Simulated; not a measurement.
Calculated with an electronic-structure code (gas phase, PBE0-D4/def2-TZVP geometries, no zero-point term in ΔE). CBS: MP2 limit from def2 TZ/QZ plus the TZ coupled-cluster correction, frozen cores. DFT in def2-TZVPP. B3LYP here is the variant with VWN-RPA as its local correlation; programs differ in this. One conformer a species, not always the lowest.

`BC(B)[SiH3]` + `[OH][AlH][CH2]S` → `B[O][AlH][CH2]S` + `BC[SiH3]`  (ligand exchange at a B–C bond)

**Question.** Is it downhill or uphill in electronic energy at CCSD(T)/CBS, and by how much? (An estimate is asked.)

**Answer.** The calculation gave: Downhill: ΔE = -24.7 kcal/mol.

**Question.** What do these levels give: r2SCAN-D4, PBE0-D4, B3LYP-D4, ωB97X-V, r2SCAN, HF/def2-TZVPP, MP2/def2-TZVPP, SCS-MP2/def2-TZVPP, CCSD/def2-TZVPP, CCSD(T)/def2-TZVPP, HF/def2-QZVPP, HF/CBS(def2)? (An estimate is asked.)

**Answer.** The calculation gave: r2SCAN-D4 -24.7, PBE0-D4 -23.9, B3LYP-D4 -27.7, ωB97X-V -25.8, r2SCAN -24.7, HF/def2-TZVPP -33.4, MP2/def2-TZVPP -24.5, SCS-MP2/def2-TZVPP -26.4, CCSD/def2-TZVPP -26.5, CCSD(T)/def2-TZVPP -25.4, HF/def2-QZVPP -33.5, HF/CBS(def2) -33.5 kcal/mol.

Largest T1 diagnostic among the species: 0.013.

From PBE to PBE0 (25 % exact exchange), in def2-TZVPP and without D4, ΔE moves by −0.7 kcal/mol. In def2-TZVPP, CCSD(T) changes the Hartree–Fock value by +8.0 kcal/mol (the triples alone add +1.1 kcal/mol) and MP2 changes it by +8.9 kcal/mol. The D4 term adds +1.1 kcal/mol with B3LYP and +0.5 kcal/mol with PBE0; it sums over pairs of atoms, weighted by their polarisabilities, and B3LYP, whose exchange is more repulsive, gets the larger term.

Wall-clock times of runs on species here (9 to 12 atoms): PBE0-D4/def2-TZVPP single point (4 runs), 1.6 to 4.1 s each; r2SCAN-D4/def2-TZVPP single point (4 runs), 2.8 to 7 s each; PBE0-D4/def2-TZVP relaxation (4 runs), 18 s to 1.7 min each; CCSD(T)/def2-TZVPP single point (4 runs), 42 s to 2.1 min each. They ran on 2 to 4 threads of various AMD EPYC and Arm Neoverse processors. The hosts were shared with other jobs. The program was a development build.
